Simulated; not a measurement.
Program: an electronic-structure code. Geometries: PBE0-D4/def2-TZVP. ΔE: electronic, gas phase. CCSD(T)/CBS adds triple-zeta CCSD(T) − MP2 to the extrapolated MP2 energy (def2 sets, frozen cores). This one scheme is used for every species. One conformer a species, not always the lowest.

`NC1BN1` + H₂O → `OC1BN1` + NH₃  (formal hydrolysis of a C–N bond)

`NC1BN1`:

Cartesian coordinates in Å:
```
N -0.847 1.176 0.060
C 0.346 0.416 -0.092
B 0.723 -0.809 0.791
N 0.308 -1.014 -0.474
H -1.534 0.716 0.640
H -1.274 1.424 -0.823
H 1.119 0.995 -0.596
H 1.062 -1.351 1.789
H 0.098 -1.553 -1.295
```

H₂O:

Cartesian coordinates in Å:
```
O -0.037 -0.245 0.300
H -0.723 0.045 -0.305
H 0.760 0.200 0.005
```

`OC1BN1`:

Z-matrix (Å, degrees):
```
C
B 1 1.551
N 1 1.451 2 53.3
O 1 1.396 2 119.2 3 -104.4
H 1 1.091 2 124.1 3 98.9
H 2 1.183 1 155.8 3 176.5
H 3 1.005 1 136.8 2 -176.4
H 4 0.961 1 109.1 2 155.9
```

NH₃:

```xyz
4

N     0.090    0.181   -0.197
H    -0.876    0.351    0.058
H     0.149   -0.780   -0.513
H     0.637    0.248    0.652
```

```csv
level,ΔE (kcal/mol)
CCSD/def2-TZVPP,1.8
MP2/def2-QZVPP,3.2
```

Problem. What does CCSD(T)/CBS give? (An estimate is asked.)

Solution. The program gave: +2.6 kcal/mol. The listed levels differ from it by -0.8, 0.6 kcal/mol.

Largest T1 diagnostic among the species: 0.013.

In def2-TZVPP, CCSD(T) changes the Hartree–Fock value by +1.5 kcal/mol (the triples alone add +0.2 kcal/mol) and MP2 changes it by +2.4 kcal/mol.

CCSD(T)/CBS has its own doubt, a few kJ/mol and more with outer-core shells, so smaller differences from it don't rank the levels.

Wall-clock times of runs on species here (3 to 9 atoms): PBE0-D4/def2-TZVPP single point (4 runs), 0.2 to 1.9 s each; PBE0-D4/def2-TZVP vibrational analysis (3 runs), 0.8 to 66 s each; PBE0-D4/def2-TZVP relaxation (4 runs), 0.8 to 19 s each; MP2/def2-QZVPP single point, 11 s. They ran on 2 threads of AMD EPYC 7R13 or Arm Neoverse V2 (where recorded). Some hosts were shared, so the times are rough. The program was a development build.
